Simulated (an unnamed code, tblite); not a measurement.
Forces on the cluster Mo₂C₂ at its PBE0-D4/def2-TZVP geometry. Total charge 0; singlet.

In the def2 sets Mo takes a core potential; there is no spin–orbit coupling. The xTB rows come from tblite. The restricted singlet is unstable towards broken spin symmetry at other levels; at BHLYP-D4/def2-TZVP this wasn't settled. The order of the spin states hangs on the level: the triplet lies 0.41 eV below the singlet at PBE0-D4/def2-TZVP, but 0.41 eV above it at GFN2-xTB. The structure comes from a short search, and lower isomers may exist.

GFN1-xTB (tblite), largest force 27.11 eV/Å:

```xyz
4
positions Å, forces eV/Å
Mo    1.263    0.504   -0.888   25.798    7.505   -3.654
Mo   -0.820   -0.054   -0.844  -25.477   -5.764   -4.969
C    -0.855   -0.422    1.011    2.554    0.081    3.096
C     0.412   -0.028    0.720   -2.875   -1.821    5.528
```

GFN2-xTB (tblite), largest force 18.32 eV/Å:

```
Mo 17.251 5.194 -3.343
Mo -16.861 -3.678 -4.015
C 3.174 0.461 2.019
C -3.564 -1.977 5.339
```

BHLYP-D4/def2-TZVP (unnamed code), largest force 2.09 eV/Å:

```
Mo 0.163 0.209 -0.815
Mo 0.239 0.091 -0.186
C 1.217 0.368 -0.143
C -1.619 -0.668 1.144
```

Wall-clock times with 4 atoms in the input: BHLYP-D4/def2-TZVP single point in the unnamed code, 6.5 s on 4 threads, on Arm Neoverse V1. The hosts were shared, so the times are rough. The unnamed code was a development build.
